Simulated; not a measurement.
Reactions of H₇MgNOSi₂, SMILES `[OH][Mg][N]([SiH3])[SiH3]`.

Calculated with an electronic-structure code (gas phase, PBE0-D4/def2-TZVP geometries, no zero-point term in ΔE). CCSD(T)/CBS adds triple-zeta CCSD(T) − MP2 to the extrapolated MP2 energy (def2 sets, frozen cores). This one scheme is used for every species. DFT in def2-TZVPP. Elements past krypton have def2 core potentials. For Br, In, Mg outer-core shells are correlated without core-valence functions, which leaves a few kJ/mol of doubt a bond. Scalar relativity is left out up to krypton. One conformer a species, not always the lowest.

```json
{"reaction": "`[OH][Mg][N]([SiH3])[SiH3]` + CH₃SH → `C[S][Mg][OH]` + `[SiH3]N[SiH3]`", "HF/CBS(def2) (kJ/mol)": "-27", "RPA@PBE/def2-TZVPP (kJ/mol)": "-9", "B2PLYP (kJ/mol)": "-21", "CCSD(T)/CBS(def2) (kJ/mol)": "-14"}
{"reaction": "`[OH][Mg][N]([SiH3])[SiH3]` + `[NH2][In]([OH])[SH]` → `[NH2][Mg][N]([SiH3])[SiH3]` + `[OH][In]([OH])[SH]`", "HF/CBS(def2) (kJ/mol)": "46", "RPA@PBE/def2-TZVPP (kJ/mol)": "38", "B2PLYP (kJ/mol)": "41", "CCSD(T)/CBS(def2) (kJ/mol)": "44"}
{"reaction": "`[OH][Mg][N]([SiH3])[SiH3]` + HBr → `[OH][Mg][Br]` + `[SiH3]N[SiH3]`", "HF/CBS(def2) (kJ/mol)": "-144", "RPA@PBE/def2-TZVPP (kJ/mol)": "-99", "B2PLYP (kJ/mol)": "-119", "CCSD(T)/CBS(def2) (kJ/mol)": "-109"}
{"reaction": "`[OH][Mg][N]([SiH3])[SiH3]` + `C[Si](C)(O)Cl` → `[SiH3][N]([SiH3])[Mg][Cl]` + `C[Si](C)(O)O`", "HF/CBS(def2) (kJ/mol)": "-94", "RPA@PBE/def2-TZVPP (kJ/mol)": "-74", "B2PLYP (kJ/mol)": "-74", "CCSD(T)/CBS(def2) (kJ/mol)": "-71"}
```

Largest T1 diagnostic: 0.016, for `[OH][In]([OH])[SH]`.

Wall-clock times of runs on species here (2 to 13 atoms): PBE0-D4/def2-TZVPP single point (12 runs), 0.35 to 23 s each on 2 to 4 threads; PBE0-D4/def2-TZVP vibrational analysis (12 runs), 3.5 s to 4.4 min each on 2 to 4 threads, plus one NVIDIA H100 GPU for one of the runs. They ran on various AMD EPYC, Arm Neoverse and Intel Xeon processors (where recorded). Some hosts and some GPUs were shared, so the times are rough. The program was a development build.
